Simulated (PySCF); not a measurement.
Ligands exchanged one at a time, Ge Cl-OCH3. All species are isolated molecules in the gas phase. One relaxed conformer stands for each flexible species; it need not be the lowest. Strings in code marks are SMILES. All members: neutral, multiplicity 1. Level: M06-2X/def2-TZVP // PBE0-D3(BJ)/def2-SVP (PySCF). Delta-SCF ions had no search for a lower state.  The removal energy is E(N − 1 electrons) − E(N electrons) at the parent's geometry; ε(HOMO) is measured against the vacuum level.

| species | −ε(HOMO) (eV) | vertical ionisation energy (Delta-SCF) (eV) |
|---|---|---|
| `C[O][Ge]([O]C)([O]C)[O]C` | 9.70 | 10.45 |
| `C[O][Ge]([Cl])([O]C)[O]C` | 10.05 | 10.86 |
| `C[O][Ge]([Cl])([Cl])[O]C` (C–O–Ge–Cl torsion 58°, Cl–Ge–O–C torsion 58°) | 10.26 | 11.04 |
| `C[O][Ge]([Cl])([Cl])[Cl]` | 10.52 | withheld |
| `[Cl][Ge]([Cl])([Cl])[Cl]` | 11.05 | 12.14 |

Question: Fit vertical ionisation energy (Delta-SCF) = a + b·x to the 4 complete rows by least squares, with x = −ε(HOMO) in eV. Give a, b and the rms residual, and predict the withheld value.

Answer: Means of the 4 rows: x̄ = 10.265, ȳ = 11.122 eV. Σ(x − x̄)² = 0.9817 and Σ(x − x̄)(y − ȳ) = 1.2356, so b = 1.259 and a = ȳ − b·x̄ = -1.802 eV. The rms residual is 0.045 eV. At x = 10.52 the line gives 11.44 eV. The run for `C[O][Ge]([Cl])([Cl])[Cl]` gave 11.30 eV, so the line is off by 0.14 eV, more than twice the rms residual.

Codes: PySCF.
